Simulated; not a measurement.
Cn II, 111 electrons, occupied as [Rn] 5f14 6d10 7s1 (not the ground configuration). All-electron calculation, Dirac Kohn-Sham, PBE, spin-unpolarised, spherical densities, finite nucleus; Fermi nuclear charge, rms radius 6.05 fm (estimated from 0.836 A^(1/3) + 0.57 fm). Program: a radial shooting solver on a logarithmic mesh with Libxc functionals.

Normalised radial functions P(r) = r R(r) (large component), r in bohr:

r	6p1/2	6d5/2
0.001131	0.0501	0.0000
0.001317	0.0560	0.0000
0.001533	0.0627	0.0000
0.001799	0.0707	0.0001
0.002095	0.0792	0.0001
0.002439	0.0889	0.0002
0.002862	0.1004	0.0003
0.003332	0.1128	0.0004
0.003879	0.1267	0.0006
0.004552	0.1428	0.0010
0.005299	0.1597	0.0015
0.006169	0.1779	0.0022
0.007181	0.1969	0.0033
0.008427	0.2171	0.0050
0.009811	0.2353	0.0074
0.01142	0.2509	0.0108
0.0134	0.2621	0.0160
0.0156	0.2647	0.0229
0.01816	0.2560	0.0324
0.02132	0.2304	0.0457
0.02482	0.1870	0.0624
0.02889	0.1223	0.0832
0.03363	0.0368	0.1081
0.03947	-0.0711	0.1376
0.04595	-0.1801	0.1664
0.05349	-0.2785	0.1919
0.06277	-0.3463	0.2083
0.07307	-0.3519	0.2063
0.08507	-0.2813	0.1792
0.09983	-0.1212	0.1179
0.1162	0.0896	0.0291
0.1353	0.3066	-0.0793
0.1575	0.4592	-0.1867
0.1848	0.4737	-0.2664
0.2152	0.3109	-0.2790
0.2505	0.0023	-0.2105
0.294	-0.3746	-0.0553
0.3422	-0.6368	0.1363
0.3984	-0.6778	0.3128
0.4675	-0.4275	0.4134
0.5443	0.0288	0.3819
0.6336	0.5519	0.2209
0.7377	0.9791	-0.0345
0.8657	1.2046	-0.3386
1.008	1.1835	-0.5947
1.173	0.9904	-0.7713
1.377	0.7046	-0.8500
1.603	0.4436	-0.8295
1.866	0.2436	-0.7400
2.19	0.1109	-0.6031
2.549	0.0447	-0.4603
2.968	0.0151	-0.3259
3.455	0.0042	-0.2134
4.054	0.0008	-0.1245
4.72	0.0001	-0.0673
5.494	0.0000	-0.0322
6.448	0.0000	-0.0127
7.506	0.0000	-0.0044

6p1/2: eigenvalue -105.55 eV, 4 radial nodes at r = 0.0356, 0.109, 0.251, 0.540 bohr, <r> = 0.994 bohr, 90 % of the charge inside 1.41 bohr. 6d5/2: eigenvalue -15.985 eV, 3 radial nodes at r = 0.121, 0.308, 0.724 bohr, <r> = 1.76 bohr, 90 % of the charge inside 2.68 bohr.

Time and hardware: the calculation behind this took 0.26 s (wall time) on one thread (processor not recorded).
